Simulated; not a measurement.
Reactions of GeH8N2OSi (`N[SiH2][O][GeH2][NH2]`).

Program: an electronic-structure code. Geometries: PBE0-D4/def2-TZVP. ΔE: electronic, gas phase. CBS: MP2 limit from def2 TZ/QZ plus the TZ coupled-cluster correction, frozen cores. This one scheme is used for every species. DFT in def2-TZVPP. B3LYP here is the variant with VWN-RPA as its local correlation; programs differ in this. For Ga, Ge outer-core shells are correlated without core-valence functions, which leaves a few kJ/mol of doubt a bond. Scalar relativity is left out up to krypton. One conformer a species, not always the lowest.

```csv
reaction,CCSD(T)/CBS(def2) (kJ/mol)
`N[SiH2][O][GeH2][NH2]` + `N[SiH](O)S` → `N[SiH2]S[SiH](N)O` + `[NH2][GeH2][OH]`,45
`N[SiH2][O][GeH2][NH2]` + `N[SiH](O)CCl` → `[NH2][GeH2][CH2]Cl` + `N[SiH2]O[SiH](N)O`,-64
`N[SiH2][O][GeH2][NH2]` + `BC#C` → `N[SiH2][O][GeH3]` + `BC#CN`,56
`N[SiH2][O][GeH2][NH2]` + `N[SiH](O)F` → `N[SiH2]O[SiH](N)F` + `[NH2][GeH2][OH]`,?
`N[SiH2][O][GeH2][NH2]` + `[CH3][Ga]([Cl])[Cl]` → `[NH2][GeH2][O][SiH](N)Cl` + `[CH3][GaH][Cl]`,4
`N[SiH2][O][GeH2][NH2]` + `N[SiH2]P` → `N[SiH2][GeH2][NH2]` + `N[SiH2]OP`,?
`N[SiH2][O][GeH2][NH2]` + `N[SiH](N)O` → `N[SiH2]N[SiH](N)O` + `[NH2][GeH2][OH]`,52
`N[SiH2][O][GeH2][NH2]` + `[SH][GeH3]` → `N[SiH2][S][GeH3]` + `[NH2][GeH2][OH]`,59
`N[SiH2][O][GeH2][NH2]` + `C=NBF` → `C=N[SiH2]N` + `[NH2][GeH2][O]BF`,8
`N[SiH2][O][GeH2][NH2]` + `F[BH][AlH2]` → `N[SiH2][AlH2]` + `[NH2][GeH2][O]BF`,?
```

Q: Fill in the missing values. (Estimate.)

A: The calculation gave: `N[SiH2][O][GeH2][NH2]` + `N[SiH](O)F` → `N[SiH2]O[SiH](N)F` + `[NH2][GeH2][OH]`: +5.9 kJ/mol; `N[SiH2][O][GeH2][NH2]` + `N[SiH2]P` → `N[SiH2][GeH2][NH2]` + `N[SiH2]OP`: +82.9 kJ/mol; `N[SiH2][O][GeH2][NH2]` + `F[BH][AlH2]` → `N[SiH2][AlH2]` + `[NH2][GeH2][O]BF`: -67.8 kJ/mol.

Largest T1 diagnostic: 0.015, for `BC#CN`.

Wall times of runs on species here (6 to 15 atoms): PBE0-D4/def2-TZVPP single point (27 runs), 1.3 to 15 s each on 2 to 4 threads, plus one NVIDIA H100 GPU for 6 of the runs; PBE0-D4/def2-TZVP vibrational analysis (16 runs), 33 s to 6.4 min each on 2 to 4 threads. They ran on various AMD EPYC, Arm Neoverse and Intel Xeon processors (where recorded). Some hosts and some GPUs were shared, and the program was a development build.
